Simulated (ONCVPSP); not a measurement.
# PBE ONCV dataset for plutonium (Pu), scalar-relativistic all-electron reference.

```
Element                 : Pu
Generator               : ONCVPSP 4.0.1
Type                    : optimised norm-conserving Vanderbilt (ONCV)
Functional              : PBE
Relativity              : scalar-relativistic
Frozen core             : [Xe] 4f14 5d10 6s2
Valence charge          : 14
Reference configuration : 5f6 6p6 7s2
Partial waves           : 7s: rc 2.80 bohr, ncon 5, nbas 8, qcut 2.2 1/bohr, 2 projectors, debl 3.7 Ha; 6p: rc 2.25 bohr, ncon 5, nbas 10, qcut 6.4 1/bohr, 1 projector; d scattering state at 0.25 Ha: rc 2.85 bohr, ncon 4, nbas 7, qcut 3.2 1/bohr, 3 projectors, debl 2 Ha; 5f: rc 1.35 bohr, ncon 4, nbas 8, qcut 12.7 1/bohr, 2 projectors, debl 3 Ha
Local potential         : polynomial inside 1.35 bohr (lpopt 5, dvloc0 0 Ha)
Core correction         : Teter function, fcfact 5.25, rcfact 1.8
```

(1) Does this generation succeed?

## Answers

(1) No. ONCVPSP 4.0.1 stopped with "optimize: ERROR ps0norm > uunorm, code will stop": the continuity conditions at rc already need more norm inside rc than the all-electron wave has, so norm conservation cannot be met. It happened in the s channel.

Timing: the ONCVPSP run behind this lasted 0.53 s of wall time on one thread (processor not recorded).
